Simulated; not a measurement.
The lawrencium ion Lr0.75+, 102.25 electrons, occupied as [Kr] 4d10 4f14 5s2 5p(up 3, down 2.25) 5d10 5f14 6s2 6p6 7s2 7p1 (fractional occupations, a model configuration). Method: scalar-relativistic Kohn-Sham, BLYP, spin-polarised, spherical densities, point nucleus; open shells are filled with parallel spins first (spin-orbit coupling, left out, can overturn this in heavy ions); computed with a radial shooting solver on a logarithmic mesh with Libxc functionals.

Unscreened Slater integrals over Kohn-Sham orbitals (eV). They are taken over the spin-up orbitals.

F0(7p,7p): 5.7435
F2(7p,7p): 3.1503
F0(7p,7s): 6.5379
G1(7p,7s): 3.4316
F0(7p,5f): 7.4580
F2(7p,5f): 1.0280
G2(7p,5f): 0.25715
G4(7p,5f): 0.22815
F0(7p,6p): 7.2536
F2(7p,6p): 1.6227
G0(7p,6p): 0.27661
G2(7p,6p): 0.38092
F0(7s,7s): 8.0693
F0(7s,5f): 10.261
G3(7s,5f): 0.49547
F0(7s,6p): 9.8392
G1(7s,6p): 1.1011
F0(5f,5f): 25.950
F2(5f,5f): 12.930
F4(5f,5f): 8.4837
F6(5f,5f): 6.2481
F0(5f,6p): 19.288
F2(5f,6p): 8.0765
G2(5f,6p): 4.7520
G4(5f,6p): 3.5796
F0(6p,6p): 16.667
F2(6p,6p): 9.1049

Derived for the open shells (J is the average intra-shell exchange parameter used in DFT+U). 7p: J = F2/5 = 0.6301 eV.

Cost: the calculation behind this took 0.46 s (wall time) on one thread (processor not recorded).
